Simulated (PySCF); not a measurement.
Computed with TPSSh-D3(BJ)/def2-TZVP // B3LYP-D3(BJ)/def2-SVP (PySCF). Gas-phase values, no solvent. One relaxed conformer stands for a flexible species; it need not be the lowest. Excitations are Tamm–Dancoff values on a coarser integration grid. The basis has no diffuse functions, so Rydberg states are missing or too high.

Reference species (SMILES): `c1cc2cc(B)cc(F)cc-2c1` (neutral, multiplicity 1).

The T1 excitation (TDA) is 1.78 eV. The HOMO–LUMO gap is 2.59 eV and the LUMO comes out as -3.04 eV.

Changed species: `c12cccc(c(c-2ccc1)B)F`.

**Question.** What does the change do to the T1 excitation (TDA), HOMO–LUMO gap and LUMO?

**Answer.** the T1 excitation (TDA) increases by 0.10 eV, to 1.88 eV; the HOMO–LUMO gap increases by 0.05 eV, to 2.64 eV; the LUMO goes up by 0.39 eV, to -2.65 eV.
